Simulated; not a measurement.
Ideal-gas functions of BFGeH3N (`[F][GeH]1[BH][NH]1`) at 500 K and 1 bar, from a frequency run at PBE0-D4/def2-TZVP.

Molar mass 119.45 g/mol, point group C1 (symmetry number 1), electronic degeneracy 1, moments of inertia 44.093, 126.03, 139.448 u Å². Harmonic wavenumbers (cm⁻¹, unscaled): 191, 221, 415, 563, 570, 624, 682, 749, 828, 859, 997, 1403, 2158, 2712, 3587.

Use S(trans) = R[1.5 ln M + 2.5 ln T − 1.1517]; rotational temperatures θ = 24.2544 K / I; S(rot) = R[ln(√π/σ · √(T³/θAθBθC)) + 1.5]; for each mode x = 1.438777 ν̃/T, S = R[x/(eˣ − 1) − ln(1 − e⁻ˣ)] and H = RT x/(eˣ − 1); 1 cm⁻¹ = 0.0119627 kJ/mol; R = 8.31446 J/(mol·K).

Q: By hand: the entropy, in J/(mol·K).

A: Translation 179.3. Rotation: θ = 0.5501, 0.1924, 0.1739 K, giving 111.3. Vibration, mode by mode: 13.39, 12.22, 7.32, 5.16, 5.07, 4.48, 3.93, 3.37, 2.82, 2.63, 1.92, 0.75, 0.12, 0.03, 0.00, in all 63.2. Electronic 0.0. Sum 353.8 J/(mol·K).

Q: By hand: H − E and G − E in kJ/mol, counted from the electronic energy.

A: Zero-point energy ½ × 16559 × 0.0119627 = 99.0; thermal vibration 18.6; translation, rotation and pV give 4 RT = 16.6. H − E = 134.2 kJ/mol, and G − E = 134.2 − 500 × 353.8/1000 = -42.7 kJ/mol.

Vibration gives 18 % of the entropy. The sum counts one conformer and one mirror image; others add a mixing term.

Wall times of runs on this molecule (7 atoms): PBE0-D4/def2-TZVP relaxation, 14 s; PBE0-D4/def2-TZVP vibrational analysis, 51 s. They ran on 2 threads of Intel Xeon 6975P-C. The hosts were shared with other jobs. The program was a development build.
